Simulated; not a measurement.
The gradient vanishes at this geometry of CH2F2Si (point group C1).

```xyz
6

F     -1.5338    -0.2933    -0.8768
Si     1.2255    -0.7151    -0.5048
F     -0.5179    -0.6196     1.0734
C     -0.4801     0.1114    -0.1350
H      1.9319     0.3551     0.3189
H     -0.6256     1.1616     0.1243
```
Charge 0, spin multiplicity 1.

Task: Minimum or saddle, according to PBE0/def2-TZVP, restricted?

Result: Minimum. Harmonic wavenumbers (cm⁻¹): 74, 291, 377, 517, 640, 837 (the lowest ones). Another start of this set ends 96.2 kcal/mol lower at this level (C=[Si](F)F; C2v).
